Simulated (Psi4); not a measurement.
CaCl2, quintet, geometry from GFN2-xTB of the parent state (such geometries of metal compounds can be far from the true shape) (a higher spin typed on purpose: for a closed-shell molecule this is an excited state).

Psi4 was given this input:
```
memory 2 GB

molecule {
0 5
Ca    0.20833325   -0.77248415   -0.00231624
Cl    1.27221329    0.83465715   -1.36523888
Cl   -1.51731124    0.07414773    1.36796387
}

set {
  basis 6-31g*
  reference rohf
}

energy('scf')
print_variables()
```

Task: What is the computed total energy (HF/6-31G* (Psi4))?

Result: -1595.2752 Eh

Task: What nuclear repulsion energy does HF/6-31G* give?

Result: 190.8754 Eh

Task: Predict the dipole moment from HF/6-31G*.

Result: 4.66 D

Task: Predict the number of basis functions from HF/6-31G*.

Result: 61

These values belong to the state on which the SCF converged, which isn't shown to be the lowest.
